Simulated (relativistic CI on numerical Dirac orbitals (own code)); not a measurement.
# Inner-shell lines of La34+

These numbers are calculated, not measured: Dirac-Coulomb-Breit CI, KLI orbitals optimised for each configuration, a model potential for QED, unscaled Slater integrals (own radial code, finite nucleus).

Configurations in the expansion (outside the closed core 1s2 2p6 3s2 3p6): 2s2 3d5, 2s 3d5 4p. Levels of other configurations are missing.

The table holds the strongest lines. The upper levels have an inner-shell vacancy. Auger decay, open to those above the ionisation limit, is not computed, and radiative decays to configurations outside the model are missing too. Absolute energies can be off by a few tenths of a per cent, so close lines can change order. LS names give the leading component, which can be well under half, for lower levels too. Brackets number the levels in order of energy.

```
  λ (Å)                     Upper                 Lower   A (s⁻¹)  gA (s⁻¹)
1.89577   2s 3d5 4p 4H°_13/2 [48]   2s2 3d5 4G_11/2 [4]  2.49e+13  3.48e+14
1.89455   2s 3d5 4p 4K°_13/2 [83]  2s2 3d5 2I_11/2 [12]  2.05e+13  2.88e+14
 1.8944   2s 3d5 4p 2K°_15/2 [94]  2s2 3d5 2I_13/2 [15]  2.68e+13  4.29e+14
1.88711    2s 3d5 4p 6P°_3/2 [59]    2s2 3d5 6S_5/2 [1]  5.79e+13  2.32e+14
1.88563  2s 3d5 4p 2H°_11/2 [135]   2s2 3d5 4G_11/2 [4]  2.44e+13  2.92e+14
1.88457  2s 3d5 4p 2I°_13/2 [245]  2s2 3d5 2I_13/2 [15]  3.31e+13  4.64e+14
1.88426  2s 3d5 4p 2H°_11/2 [250]  2s2 3d5 2I_13/2 [15]  2.41e+13  2.89e+14
1.88392   2s 3d5 4p 2F°_7/2 [355]   2s2 3d5 2G_9/2 [26]  3.21e+13  2.57e+14
1.88383  2s 3d5 4p 2H°_11/2 [366]  2s2 3d5 2H_11/2 [28]  2.71e+13  3.26e+14
1.88335  2s 3d5 4p 4H°_13/2 [372]  2s2 3d5 2H_11/2 [28]  1.71e+13  2.40e+14
1.88323   2s 3d5 4p 2G°_9/2 [373]  2s2 3d5 2H_11/2 [28]  2.93e+13  2.93e+14
1.88322   2s 3d5 4p 2G°_9/2 [320]   2s2 3d5 2G_7/2 [20]  2.22e+13  2.22e+14
1.88319   2s 3d5 4p 2F°_7/2 [443]   2s2 3d5 2D_5/2 [36]  3.18e+13  2.54e+14
1.88293  2s 3d5 4p 4H°_13/2 [174]   2s2 3d5 4G_11/2 [4]  2.36e+13  3.31e+14
1.88269   2s 3d5 4p 2G°_9/2 [423]   2s2 3d5 2G_7/2 [34]  2.15e+13  2.15e+14
1.88265  2s 3d5 4p 2K°_15/2 [278]  2s2 3d5 2I_13/2 [15]  3.17e+13  5.08e+14
1.88245  2s 3d5 4p 2I°_13/2 [284]  2s2 3d5 2I_13/2 [15]  1.59e+13  2.22e+14
 1.8822  2s 3d5 4p 4G°_11/2 [376]   2s2 3d5 2G_9/2 [26]  2.28e+13  2.73e+14
1.88192  2s 3d5 4p 4H°_13/2 [272]  2s2 3d5 2I_11/2 [12]  2.17e+13  3.04e+14
1.88151  2s 3d5 4p 2I°_13/2 [398]  2s2 3d5 2H_11/2 [28]  2.02e+13  2.83e+14
```

Cost: the calculation behind this took 1.5 s on one thread (processor not recorded).
